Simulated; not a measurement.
Consider the substitution at a C–C bond: `NCC[CH2][AlH2]` + `CNC` → `CN(C)[CH2][AlH2]` + `CCN`.

Gas-phase electronic energies from the program, PBE0-D4/def2-TZVP geometries. CCSD(T)/CBS is the MP2 limit (def2-TZVPP, def2-QZVPP) plus CCSD(T) − MP2 in def2-TZVPP, frozen cores. Functionals use def2-TZVPP. B3LYP here is the variant with VWN-RPA as its local correlation; programs differ in this. Each species was taken in one conformer, which may not be the lowest.

(1) Is it downhill or uphill in electronic energy at CCSD(T)/CBS, and by how much? (An estimate is asked.)

(2) What do these levels give: B3LYP-D4, ωB97X-V, ωB97M-V, PBE, r2SCAN, PBE0, HF/def2-TZVPP, SCS-MP2/def2-TZVPP, HF/def2-QZVPP, MP2/def2-QZVPP, HF/CBS(def2), MP2/CBS(def2)? (An estimate is asked.)

Largest T1 diagnostic among the species: 0.010.

Results:

(1) The calculation gave: Uphill: ΔE = +19.8 kJ/mol.

(2) The calculation gave: B3LYP-D4 17.8, ωB97X-V 19.3, ωB97M-V 21.2, PBE 23.6, r2SCAN 23.8, PBE0 24.3, HF/def2-TZVPP 18.8, SCS-MP2/def2-TZVPP 17.7, HF/def2-QZVPP 18.8, MP2/def2-QZVPP 19.2, HF/CBS(def2) 18.8, MP2/CBS(def2) 19.6 kJ/mol.

Wall times of runs on species here (10 to 15 atoms): PBE0-D4/def2-TZVPP single point (4 runs), 1.2 to 4.4 s each; CCSD(T)/def2-TZVPP single point (4 runs), 19 s to 18 min each. They ran on 2 to 4 threads of Arm Neoverse V1 or Intel Xeon Platinum 8488C (where recorded). Some hosts were shared, and the program was a development build.
